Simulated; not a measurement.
**Redistribution: CHCl2F + CH2FI → CHCl2I + CH2F2**

Species: CHCl2F (dichlorofluoromethane) `FC(Cl)Cl`, singlet; CH2FI (fluoroiodomethane) `FCI`, singlet; CHCl2I (dichloroiodomethane) `ClC(Cl)I`, singlet; CH2F2 (difluoromethane) `FCF`, singlet. The partners trade F for I; both sit on C, so the bond types are kept.

Shapes, held fixed at every level: PBE0-D4/def2-TZVP. Programs: an electronic-structure code. The zero-point and thermal change to 298 K, harmonic and unscaled (PBE0-D4/def2-TZVP), is +1.2 kJ/mol.

```csv
level,kind,ΔH(298 K) (kJ/mol),less CCSD(T)/def2-TZVPP,core time (sum over the molecules)
HF/def2-TZVPP,Hartree–Fock,-2.5,+5.6,–
SPW92/def2-TZVPP,LDA,+2.4,+10.5,5.9 s
r2SCAN-D4/def2-TZVPP,meta-GGA,+2.2,+10.3,20 s
PBE0-D4/def2-TZVPP,global hybrid,-2.7,+5.4,12 s
wB97X-V/def2-TZVPP,range-separated hybrid,-2.1,+6.0,31 s
CCSD/def2-TZVPP,coupled cluster or CI,-7.5,+0.6,–
CCSD(T)/def2-TZVPP,coupled cluster or CI,-8.1,0.0,95 s
```

The highest level, CCSD(T)/def2-TZVPP, gives ΔH(298 K) = -8.1 kJ/mol; the levels span -8.1 to +2.4. They disagree on the sign: 2 of 7 are positive. The column of differences is taken from that level and isn't an error. No measured value is set beside it here. For atoms past krypton def2 sets carry core potentials with scalar relativity. Correlated rows may include outer-core shells of I, which these sets cover unevenly. Core time is wall time times threads, on shared x86 and Arm servers, and rough.

Run times: 24 timed runs behind this (inputs of 5 atoms) took 0.25 to 50 s of wall time each (median 2.7 s), on 2 threads (processor not recorded). Of these: PBE0-D4/def2-TZVPP single point (4 runs), 0.45 to 2.8 s each; r2SCAN-D4/def2-TZVPP single point (4 runs), 0.9 to 4.8 s each; CCSD(T)/def2-TZVPP single point (4 runs), 2.5 to 27 s each; PBE0-D4/def2-TZVP vibrational analysis (4 runs), 7 to 50 s each. This isn't a like-for-like benchmark. The program was a development build.
